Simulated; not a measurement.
All-electron atom: Lr in [Rn] 5f14 7s2 6d1 (not the ground configuration). Calculated with a radial shooting solver on a logarithmic mesh with Libxc functionals: scalar-relativistic Kohn-Sham, exchange-only B88, spin-unpolarised, spherical densities, finite nucleus; Fermi nuclear charge, rms radius 5.95 fm (estimated from 0.836 A^(1/3) + 0.57 fm).

Radial electron density D(r) = 4 pi r^2 rho(r):

```
   r/bohr * D(r) (the largest magnitude, 203, reaches the edge; | marks zero)
0.0009642 |          *
  0.00136 |               *
 0.001918 |                     *
 0.002685 |                            *
 0.003787 |                                   *
 0.005342 |                                        *
 0.007475 |                                         *
  0.01054 |                                     *
  0.01487 |                                   *
  0.02081 |                                         *
  0.02936 |                                                     *
  0.04141 |                                                      *
  0.05795 |                                             *
  0.08174 |                                                  *
   0.1153 |                                                     *
   0.1613 |                                     *
   0.2276 |                                         *
    0.321 |                              *
   0.4492 |               *
   0.6337 |              *
   0.8939 |        *
    1.251 |    *
    1.764 | *
    2.489 |*
    3.483 *
    4.912 *
    6.929 *
    9.697 *
    13.68 *
```

D(r) has 5 maxima, at r = 0.00668, 0.0356, 0.102, 0.243, 0.558 bohr, and minima at 0.0143, 0.0633, 0.176, 0.487 bohr, inside which lie 1.80, 10.69, 30.31, 63.19 electrons.

Cost: the run behind this took 0.23 s (wall time) on one thread (processor not recorded).
